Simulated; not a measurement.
Results of a calculation; reference values are marked as such.
Task: The mean radii <r> (bohr) of the occupied orbitals of an atom or ion are listed with their occupations. Level of theory: scalar-relativistic Kohn-Sham, BLYP, spin-polarised, spherical densities, finite nucleus; Fermi nuclear charge, rms radius of each element as measured or else 0.836 A^(1/3) + 0.57 fm (a radial shooting solver on a logarithmic mesh with Libxc functionals).

| orbital | occ. | <r> |
|---|---|---|
| 1s | 2 | 0.01504 |
| 2s | 2 | 0.06327 |
| 2p | 6 | 0.05801 |
| 3s | 2 | 0.1623 |
| 3p | 6 | 0.1647 |
| 3d | 10 | 0.1493 |
| 4s | 2 | 0.3353 |
| 4p | 6 | 0.3512 |
| 4d | 10 | 0.3526 |

Name the element and its charge. Open shells, if any, are filled with parallel spins first.

Result: Z = 86, radon, charge +40: Rn40+ in [Kr] 4d10. The 1s radius gives Z: for a bare nucleus <r> = (2 gamma + 1)/(2Z) with gamma = sqrt(1 - (Z/c)^2), 0.01487 bohr for Z = 86, and screening makes it slightly larger (0.01504 here). The occupations add up to 46, and the charge is Z minus that.

Time and hardware: the run behind this needed 0.18 s (wall time) on one thread (processor not recorded).
